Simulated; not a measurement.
Results of a calculation; reference values are marked as such.
The plutonium ion Pu2+, 92 electrons, occupied as [Rn] 5f6 (the NIST ground configuration).

Level of theory: scalar-relativistic Kohn-Sham, PBE, spin-polarised, spherical densities, point nucleus; open shells are filled with parallel spins first (spin-orbit coupling, left out, can overturn this in heavy ions) (a radial shooting solver on a logarithmic mesh with Libxc functionals).

Energy parts (hartree):
total: -29570.5627
kinetic: 35163.6206
electron-nucleus: -75174.4514
Hartree: 10931.0586
exchange-correlation: -490.7904

Orbitals (lengths in bohr, moments of r in powers of bohr; <r^-3> diverges for s and p1/2; r(max) is where P^2 peaks):
orbital  occ.  eigenvalue (hartree)      <r^2>  <r^-3>    r(max)       <r^4>
1s down     1             -4498.969  0.0002455       -  0.007795   1.737e-07
1s up       1             -4498.969  0.0002455       -  0.007795   1.737e-07
2s up       1             -848.4627   0.003660       -   0.04666  0.00002355
2s down     1             -848.4623   0.003660       -   0.04666  0.00002355
2p up       3             -698.8538   0.003317   52130   0.04016  0.00002199
2p down     3             -698.8534   0.003317   52130   0.04016  0.00002199
3s up       1             -216.0146    0.02345       -    0.1323   0.0008300
3s down     1             -215.9937    0.02345       -    0.1323   0.0008299
3p up       3             -174.7342    0.02540   12750    0.1357    0.001009
3p down     3             -174.7122    0.02540   12750    0.1357    0.001009
3d up       5             -140.2763    0.02119    1388    0.1110   0.0007814
3d down     5             -140.2593    0.02119    1388    0.1110   0.0007812
4s up       1             -56.04112     0.1077       -    0.2942     0.01659
4s down     1             -56.02751     0.1078       -    0.2942     0.01659
4p up       3             -42.57785     0.1266    3392    0.3157     0.02334
4p down     3             -42.56669     0.1266    3391    0.3157     0.02333
4d up       5             -29.49367     0.1378   337.9    0.3185     0.02915
4d down     5             -29.48139     0.1378   337.8    0.3186     0.02912
4f up       7             -15.77672     0.1354   76.22    0.2755     0.03246
4f down     7             -15.75675     0.1353   76.21    0.2756     0.03235
5s up       1             -12.89379     0.4573       -    0.6085      0.2928
5s down     1             -12.82568     0.4551       -    0.6077      0.2898
5p up       3              -8.70321     0.5851   817.4    0.6778      0.4884
5p down     3              -8.61194     0.5815   825.4    0.6764      0.4824
5d up       5              -4.41524     0.8114   66.64    0.7640      0.9955
5d down     5              -4.30068     0.8060   67.52    0.7613      0.9849
6s up       1              -2.33617      2.228       -     1.292       7.128
6s down     1              -2.21540      2.269       -     1.297       7.442
6p up       3              -1.34652      3.453   128.3     1.555       17.78
6p down     3              -1.25327      3.587   121.1     1.570       19.38
5f up       6              -0.59965      2.312   6.583    0.9937       12.01
5f down     0              -0.48292      2.608   6.295    0.9918       16.74

The highest occupied level is 5f up at -16.317 eV. Summed over all electrons, <r^2> = 56.68 bohr^2, which gives a Langevin (diamagnetic) susceptibility term of -44.9 x 10^-6 cm^3/mol.

Timing: the run behind this took 0.45 s of wall time on one thread (processor not recorded).
